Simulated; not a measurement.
A nudged elastic band was laid between two geometries of CH3BCl2 + H2S (10 atoms, charge 0, multiplicity 1).

Computed with RKS PBE0-D4/def2-SVP.

```yaml
movable_images: 9
climbing_image: yes
spring: 5.0 eV/Å²
optimiser: quadratic models (default)
start_path: through a guess of the saddle point
force_threshold: 0.05 eV/Å
iteration_limit: 60
end_points: relaxed
```

Initial state:

```xyz
10
Properties=species:S:1:pos:R:3
B 0.052 -0.317 0.024
Cl 0.080 -0.796 1.723
C 1.369 -0.077 -0.768
H 1.723 -1.061 -1.127
H 1.217 0.559 -1.651
H 2.164 0.344 -0.137
Cl -1.512 -0.378 -0.792
S -0.264 2.775 0.747
H -1.545 2.502 0.426
H -0.410 2.268 1.989
```

Final state:

```xyz
10
Properties=species:S:1:pos:R:3
B -0.105 0.790 -0.594
Cl 0.131 -0.472 2.773
C 1.299 0.157 -0.829
H 1.390 -0.711 -0.151
H 1.399 -0.229 -1.855
H 2.133 0.839 -0.612
Cl -1.565 0.013 -1.199
S -0.238 2.328 0.351
H -1.585 2.427 0.365
H 0.015 0.677 2.186
```

(1) Which bonds break or form, and what moves?

(2) What energy profile does the band end with?

(3) What is the geometry of the highest image?

(4) What are the harmonic wavenumbers there?

The band took 13 iterations and roughly 12 core-minutes.

Results:

(1) Bonds broken: B1–Cl2, S8–H10. Bonds formed: B1–S8, Cl2–H10. CH3BCl2 + H2S becomes CH4BClS + ClH.

(2) The run converged. The highest image is number 4 of 0 to 10, 0.75 eV above the first end and 0.67 eV above the last; the last end lies 0.08 eV above the first. A vibrational analysis at the climbing image gives one clearly imaginary mode, 691i cm⁻¹: a first-order saddle point. The orbitals stay closed-shell, which can raise the energy where a bond breaks towards radicals; this wasn't checked here.

```csv
image,path coordinate (Å),energy (eV),B1–Cl2 (Å),S8–H10 (Å),B1–S8 (Å)
0,0.00,0.00,1.77,1.35,3.19
1,0.52,0.01,1.78,1.35,2.85
2,1.04,0.06,1.82,1.35,2.29
3,1.55,0.30,1.90,1.38,2.14
4,2.07,0.75,2.18,1.67,1.97
5,2.47,0.47,2.57,1.99,1.87
6,2.86,0.19,2.98,2.23,1.83
7,3.26,0.10,3.34,2.40,1.81
8,3.65,0.09,3.52,2.46,1.81
9,4.05,0.08,3.58,2.47,1.81
10,4.44,0.08,3.60,2.48,1.81
```

(3) 
```xyz
10
Properties=species:S:1:pos:R:3
B -0.069 0.415 -0.098
Cl 0.008 -0.249 1.975
C 1.332 0.070 -0.711
H 1.467 -1.019 -0.784
H 1.385 0.484 -1.732
H 2.172 0.484 -0.132
Cl -1.563 -0.250 -0.814
S -0.221 2.299 0.443
H -1.568 2.331 0.550
H -0.069 1.254 1.737
```

(4) 691i, 166, 206, 223, 228, 256, 341, 353, 424, 613, 719, 737, 897, 941, 989, 1102, 1233, 1335, 1428, 1435, 2714, 3056, 3150, 3170 cm⁻¹.

Run time: 6 min on 2 threads of Arm Neoverse V1 (shared host), peak memory 0.28 GiB.
